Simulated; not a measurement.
Input:

```yaml
crystal:
  periodic: [false, false, false]
  atoms:
    - { symbol: Zr, position_ang: [0.0, 0.0, 0.0] }
    - { symbol: F, position_ang: [0.0, 0.0, 2.33] }
    - { symbol: O, position_ang: [1.952, 0.0, -0.6893] }
    - { symbol: H, position_ang: [2.2684, -0.9521, -0.806] }
    - { symbol: O, position_ang: [-0.975, 1.6891, -0.6893] }
    - { symbol: H, position_ang: [-1.9328, 1.4584, -0.9117] }
    - { symbol: Cl, position_ang: [-1.1869, -2.0563, -0.8392] }
    - { symbol: H, position_ang: [-2.0076, -0.3641, 0.6779] }
    - { symbol: H, position_ang: [-1.4593, -0.2647, 1.7078] }
basis:
  gaussian: { orbitals: def2-SVP }
hamiltonian:
  xc: r2scan
  dispersion: d4
relax:
  f_tol: 0.15
  max_steps: 25
  restrain:
    - { distance: [0, 7], at: 1.85, k: 30.0 }
    - { distance: [8, 1], at: 0.92, k: 30.0 }
    - { distance: [0, 1], at: 3.18, k: 30.0 }
    - { distance: [8, 7], at: 1.86, k: 30.0 }
output:
  orbitals: {}
```

Run as:

```bash
$ dft run input.yaml --threads 4 --pin off --max-ram 5120MiB --backend cpu --events-out ev --progress --plain --runs-dir out
```

Hardware: 4 threads of Arm Neoverse V1, with other jobs on the host.

Task: Roughly how long does this run take, and how much memory?

Result: 55 s, with a peak of 0.2 GiB, for 17 ionic steps.
